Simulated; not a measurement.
Species: Fl. Configuration: [Rn] 5f14 6d10 7s2 7p2 (a chosen configuration; the ground configuration is not known).

All-electron calculation, scalar-relativistic Kohn-Sham, Wu-Cohen GGA, spin-polarised, spherical densities, point nucleus; open shells are filled with parallel spins first (spin-orbit coupling, left out, can overturn this in heavy ions). Program: a radial shooting solver on a logarithmic mesh with Libxc functionals.

Energy parts (eV):
part                       energy
total                 -1345133.20
kinetic                1856245.82
electron-nucleus      -3656102.55
Hartree                 473945.27
exchange-correlation    -19221.74

Orbitals (lengths in bohr, moments of r in powers of bohr; r(max) is where P^2 peaks; r(90%) holds 90 % of the orbital's charge):
orbital  occ.  eigenvalue (eV)    r(max)       <r>   <1/r>  r(90%)
1s up       1        -203898.9  0.004911  0.009355   203.5  0.0180
1s down     1        -203898.9  0.004911  0.009355   203.5  0.0180
2s up       1        -41922.23   0.03273   0.03943   47.73  0.0626
2s down     1        -41922.22   0.03273   0.03943   47.73  0.0626
2p up       3        -30722.31   0.03108   0.04060   32.16  0.0669
2p down     3        -30722.31   0.03108   0.04060   32.16  0.0669
3s up       1        -11276.41   0.09545    0.1035   16.76   0.153
3s down     1        -11276.40   0.09545    0.1035   16.76   0.153
3p up       3        -8305.068    0.1054    0.1145   12.60   0.172
3p down     3        -8305.062    0.1054    0.1145   12.60   0.172
3d up       5        -6637.429   0.08759    0.1060   11.29   0.164
3d down     5        -6637.425   0.08759    0.1060   11.29   0.164
4s up       1        -3251.577    0.2121    0.2209   7.269   0.316
4s down     1        -3251.570    0.2121    0.2209   7.269   0.316
4p up       3        -2294.624    0.2407    0.2511   5.740   0.362
4p down     3        -2294.616    0.2407    0.2511   5.740   0.362
4d up       5        -1660.830    0.2437    0.2596   5.121   0.382
4d down     5        -1660.822    0.2437    0.2596   5.121   0.382
4f up       7        -1081.347    0.2049    0.2459   4.754   0.373
4f down     7        -1081.340    0.2049    0.2459   4.754   0.373
5s up       1        -860.9061    0.4219    0.4346   3.438   0.611
5s down     1        -860.8927    0.4219    0.4346   3.438   0.611
5p up       3        -541.9226    0.4889    0.5084   2.750   0.719
5p down     3        -541.9101    0.4889    0.5084   2.750   0.719
5d up       5        -309.5198    0.5371    0.5721   2.351   0.822
5d down     5        -309.5033    0.5371    0.5721   2.351   0.822
6s up       1        -164.8379    0.8295    0.8771   1.578    1.23
6s down     1        -164.8021    0.8295    0.8771   1.578    1.23
5f up       7         -98.0681    0.5884    0.6728   1.924    1.01
5f down     7         -98.0453    0.5884    0.6728   1.925    1.01
6p up       3         -77.2909     1.015     1.106   1.195    1.57
6p down     3         -77.2588     1.016     1.105   1.196    1.57
6d up       5         -17.0604     1.296     1.555  0.8342    2.32
6d down     5         -16.8343     1.294     1.539  0.8412    2.29
7s up       1         -16.0598     1.878     2.163  0.5928    3.14
7s down     1         -15.3498     1.862     2.128  0.6035    3.08
7p up       2          -3.6538     2.854     3.538  0.3535    5.35

The highest occupied level is 7p up at -3.654 eV. Summed over all electrons, <r^2> = 92.50 bohr^2, which gives a Langevin (diamagnetic) susceptibility term of -73.3 x 10^-6 cm^3/mol.

The run behind this needed 0.5 s of wall time on one thread (processor not recorded).
